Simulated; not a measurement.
Ne, configuration [Ne].

All-electron calculation, non-relativistic Kohn-Sham, r2SCAN, spin-polarised, spherical densities, point nucleus; meta-GGA in the generalised Kohn-Sham scheme. Program: a radial shooting solver on a logarithmic mesh with Libxc functionals.

Energy parts (hartree):
| part | energy |
|---|---|
| total | -128.93484 |
| kinetic | 128.63959 |
| electron-nucleus | -311.11659 |
| Hartree | 66.00970 |
| exchange-correlation | -12.46754 |

Orbitals (lengths in bohr, moments of r in powers of bohr):
\begin{tabular}{lrrrr}
orbital & occ. & eigenvalue (hartree) & <1/r> & <r^4> \\ \hline
1s & 2 & -30.74668 & 9.606 & 0.002975 \\
2s & 2 & -1.40593 & 1.636 & 1.955 \\
2p & 6 & -0.51382 & 1.438 & 4.401 \\
\end{tabular}

The highest occupied level is 2p at -13.982 eV. The electron density at the nucleus is 620.8 e/bohr^3. The density falls to 0.001 e/bohr^3 at r = 2.94 bohr.

The run behind this took 0.12 s (wall time) on one thread (processor not recorded).
